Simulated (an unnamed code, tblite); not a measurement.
Cost and result up the ladder for In(OEt2)F3 (C₄H₁₀F₃InO) (19 atoms). The state is a singlet with charge 0. Geometry: PBE-D4/def2-SVP.

```xyz
19

In   -0.558   -1.669   -1.679
O     0.080   -0.230   -0.042
C    -0.434    1.116   -0.275
C     0.325    1.727   -1.436
C    -0.153   -0.777    1.291
C     0.879   -0.277    2.284
H    -0.289    1.700    0.657
H    -1.523    1.029   -0.483
H     1.390    1.882   -1.177
H     0.287    1.075   -2.334
H    -0.122    2.705   -1.700
H    -1.193   -0.532    1.598
H    -0.082   -1.875    1.150
H     0.826    0.821    2.433
H     0.704   -0.754    3.269
H     1.902   -0.538    1.950
F    -2.442   -1.057   -1.605
F    -0.068   -3.287   -0.646
F     0.472   -1.058   -3.254
```

The unnamed code on 2 threads of AMD EPYC 7R13 on a shared host and a share (18 GiB) of an NVIDIA H100 80GB HBM3; xTB runs through tblite. Times are rough, summed over both states, and most runs start from the orbitals of an earlier one. PBE0-D4/def2-TZVP serves as the yardstick here, not as an exact answer. The other state is a triplet.

In the def2 sets In takes a core potential; there is no spin–orbit coupling. The xTB rows come from tblite. HOMO above LUMO, or a gap near zero within one spin, warns that the state may not be the lowest or that an electron is smeared out.

xTB has no spin-polarisation term.

```tsv
level	functions	vertical triplet (eV)	difference from PBE0-D4/def2-TZVP (eV)	remarks
GFN1-xTB	61	3.87	-1.92	–
r2SCAN-D4/def2-TZVP	358	5.19	-0.60	–
PBE0-D4/def2-TZVP	358	5.79	0.00	–
PBE-D4/def2-TZVP (with forces)	358	4.82	-0.97	gap within one spin near zero (triplet)
GFN2-xTB	51	3.49	-2.30	–
```

Task: Estimate how long each takes.

Result: PBE-D4/def2-TZVP (with forces) 8 s; PBE0-D4/def2-TZVP 9.4 s; r2SCAN-D4/def2-TZVP 12 s. On shared hardware such times vary by a factor of up to 3.
